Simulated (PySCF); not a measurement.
Ligands exchanged one at a time, In OCH3-N(CH3)2. Gas-phase values, no solvent. One relaxed conformer stands for each flexible species; it need not be the lowest. Strings in code marks are SMILES.

Method: PBE0-D4/def2-TZVP // PBE0-D4/def2-SVP run with PySCF 2.14.0. Excitations are Tamm–Dancoff values on a coarser integration grid. The basis has no diffuse functions, so Rydberg states are missing or too high.

```tsv
species	HOMO (eV)	S1 excitation (TDA) (eV)	T1 excitation (TDA) (eV)
0 of 3 OCH3 replaced by N(CH3)2 (`[O](C)[In]([O]C)[O]C`)	-7.63	4.13	…
1 of 3 OCH3 replaced by N(CH3)2 (`C[O][In]([O]C)[N](C)C`)	-6.21	3.38	2.98
2 of 3 OCH3 replaced by N(CH3)2 (`C[O][In]([N](C)C)[N](C)C`)	…	3.41	3.01
3 of 3 OCH3 replaced by N(CH3)2 (`C[N](C)[In]([N](C)C)[N](C)C`)	…	3.63	3.25
```

Question: Some entries are withheld; supply them.

Answer: 
- 0 of 3 OCH3 replaced by N(CH3)2 (`[O](C)[In]([O]C)[O]C`), T1 excitation (TDA) (eV): 3.80
- 2 of 3 OCH3 replaced by N(CH3)2 (`C[O][In]([N](C)C)[N](C)C`), HOMO (eV): -5.80
- 3 of 3 OCH3 replaced by N(CH3)2 (`C[N](C)[In]([N](C)C)[N](C)C`), HOMO (eV): -5.63
